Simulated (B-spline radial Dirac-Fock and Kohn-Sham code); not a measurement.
## Conversion-electron coefficients: Mt, 200 keV

Z = 109 (meitnerium), transition energy 200 keV. Model: a Dirac-Hartree-Slater potential of the neutral atom with a Latter tail (no hole, which puts coefficients of high multipoles low close above an edge), finite nucleus with surface currents. Program: a B-spline atomic structure program. Subshells that would emit electrons below 1 keV are left out.

Input of the calculation (task.json; shells as n, l, electrons):

```json
{"items": [{
  "Z": 109,
  "q": 0,
  "cfg": [[1, 0, 2], [2, 0, 2], [2, 1, 6], [3, 0, 2], [3, 1, 6], [3, 2, 10], [4, 0, 2], [4, 1, 6], [4, 2, 10], [4, 3, 14], [5, 0, 2], [5, 1, 6], [5, 2, 10], [5, 3, 14], [6, 0, 2], [6, 1, 6], [6, 2, 7], [7, 0, 2]],
  "A": 277,
  "rrms": 6.0196,
  "do": "conversion",
  "gamma": [200],
  "edges": {"K": 178409.41, "L1": 35871.96, "L2": 34962.13, "L3": 25584.37, "M1": 9565.02, "M2": 9111.42, "M3": 6853.13, "M4": 6126.51, "M5": 5725.85, "N1": 2698.62, "N2": 2476.06, "N3": 1836.94, "N4": 1484.85, "N5": 1378.04, "N6": 913.88, "N7": 882.58, "O1": 682.0, "O2": 583.24, "O3": 403.59, "O4": 257.99, "O5": 231.95, "O6": 61.68, "P1": 118.25, "P2": 83.85}
}]}
```

Command: `python xray2_run.py task.json out`

```
subshell  electron energy (keV)        E1        E2        E3        M2     M5
       K                  21.59    0.0931    0.0978    0.0755      24.1   4.33
      L1                 164.13    0.0138     0.192      1.85      12.2    847
      L2                 165.04   0.00954      1.39      17.5      2.00    241
      L3                 174.42   0.00476     0.452      4.08      1.75   3640
      M1                 190.43   0.00332    0.0612     0.677      3.42    393
      M2                 190.89   0.00235     0.399      5.59     0.624    107
      M3                 193.15   0.00129     0.141      1.32     0.560   1590
      M4                 193.87  8.75e-05   0.00270    0.0540    0.0124   52.3
      M5                 194.27  8.52e-05  0.000788    0.0717  0.000376    170
      N1                 197.30  0.000982    0.0184     0.210      1.01    131
      N2                 197.52  0.000671     0.118      1.70     0.188   35.5
      N3                 198.16  0.000376    0.0426     0.403     0.170    520
      N4                 198.52  2.96e-05  0.000944    0.0191   0.00440   19.7
      N5                 198.62  2.87e-05  0.000267    0.0257  0.000130   64.1
      N6                 199.09  3.32e-07  2.83e-06  7.66e-05  1.93e-06  0.301
      N7                 199.12  3.95e-07  2.84e-06  2.42e-05  1.03e-06  0.284
   total                            0.131      2.98      34.5      46.6   8080
```

Question: For a pure E3 transition, what fraction of decays emits a photon?

Answer: 1/(1 + α) = 0.0282 with the total α = 34.5; the total includes the outer subshells that are not listed.
